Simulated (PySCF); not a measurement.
## Ionisation energy of Md⁵⁷⁺ by level of theory

Md⁵⁷⁺ [Kr] 4d8 (3F) → Md⁵⁸⁺ [Kr] 4d7 (4F), as a difference of total energies. Calculation: PySCF 2.14, in an even-tempered Gaussian basis (18 s from 8.6 bohr⁻², ratio 2.5; 14 p from 11 bohr⁻², ratio 2.5; 8 d from 11 bohr⁻², ratio 2.5; 4 f from 51 bohr⁻², ratio 2.7; 3 g from 77 bohr⁻², ratio 2.7); the spin-free X2C one-electron Hamiltonian (Gaussian nucleus). Correlated levels: outer shells: [Ar] 3d10 frozen; virtual orbitals above 40 to 60 times the deepest correlated orbital energy dropped. The calculations carry no spin-orbit coupling.

```json
{"method": "UHF", "ionisation energy (eV)": "3710.5"}
{"method": "PW91", "ionisation energy (eV)": "3712.9"}
{"method": "B2PLYP", "ionisation energy (eV)": "3711.8"}
{"method": "MP2 (outer shells)", "ionisation energy (eV)": "3711.0"}
{"method": "SCS-MP2 (outer shells)", "ionisation energy (eV)": "3711.0"}
```

Spin-orbit coupling is strong in these open shells (close to jj coupling). The scalar numbers leave it out and a first-order estimate fails, so it can dominate the gap to the real levels.

Breit and QED terms and the two-electron picture change are absent.

For comparison: 3675 ± 6 eV (theoretical estimate listed by NIST; NIST Atomic Spectra Database, ionization energies).
